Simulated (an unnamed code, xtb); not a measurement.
One start relaxed at several levels (xtb for GFN2-xTB, else the unnamed code in def2-TZVP; correlated levels with the program's default frozen cores; the unnamed code runs restricted): SiCBr2, start arrangement: two intended bridges, folded.

```xyz
4

Si     0.0696    -1.2769    -0.8282
C      0.9262     0.5389     1.0831
Br     0.3884     1.1571    -1.2734
Br    -1.3843    -0.4191     1.0186
```
Charge 0, spin multiplicity 1.

MP2 started from a stationary point reached with PBE-D3(BJ)/def2-TZVP. The start has about Cs symmetry, which a relaxation tends to keep; saddle points are then followed down their imaginary modes, and whether a run stops on one can hang on numerical noise. Bonds are judged by distance (1.2 times the sum of covalent radii, 1.32 for bridging hydrogen, 1.5 where pieces are held stiffly; atoms across a flat four-ring of two O, N, S or halogen bridges, and doubly bridged s-block atoms, are not joined).

```json
[
 {"level": "GFN2-xTB", "first stationary point": "first-order saddle, 69i cm⁻¹", "lowering from it (kcal/mol)": "14.3", "final structure": "planar, 3 bonds (2 Br with 1 neighbour, 1 C with 3 neighbours, 1 Si with 1 neighbour) [Si]=C(Br)Br", "point group": "C2v", "Br–C bonds (Å)": "1.937", "Br–Si bonds (Å)": "-", "C–Si bonds (Å)": "1.785", "lowest mode (cm⁻¹)": "82", "rough cost (core-s, shared machine)": "-"},
 {"level": "PBE-D3(BJ)", "first stationary point": "minimum", "lowering from it (kcal/mol)": "0.0", "final structure": "three-dimensional, 5 bonds (2 Br with 2 neighbours, 1 C with 3 neighbours, 1 Si with 3 neighbours)", "point group": "Cs", "Br–C bonds (Å)": "2.155", "Br–Si bonds (Å)": "2.437 to 2.438", "C–Si bonds (Å)": "1.913", "lowest mode (cm⁻¹)": "136", "rough cost (core-s, shared machine)": "100"},
 {"level": "MP2", "first stationary point": "minimum", "lowering from it (kcal/mol)": "0.0", "final structure": "three-dimensional, 5 bonds (2 Br with 2 neighbours, 1 C with 3 neighbours, 1 Si with 3 neighbours)", "point group": "Cs", "Br–C bonds (Å)": "2.096", "Br–Si bonds (Å)": "2.426", "C–Si bonds (Å)": "1.883", "lowest mode (cm⁻¹)": "152", "rough cost (core-s, shared machine)": "600 (from a pre-relaxed start)"}
]
```

GFN2-xTB: Another start of this set ends 2.51 kcal/mol lower at this level (a trans-bent chain Br–Si–C–Br; Cs).
PBE-D3(BJ): Another start of this set ends 12.7 kcal/mol lower at this level (planar, 4 bonds (1 Br with 1 neighbour, 1 Br with 2 neighbours, 1 C with 3 neighbours, 1 Si with 2 neighbours); Cs).
MP2: Another start of this set ends 18.4 kcal/mol lower at this level (planar, 4 bonds (1 Br with 1 neighbour, 1 Br with 2 neighbours, 1 C with 3 neighbours, 1 Si with 2 neighbours); Cs).
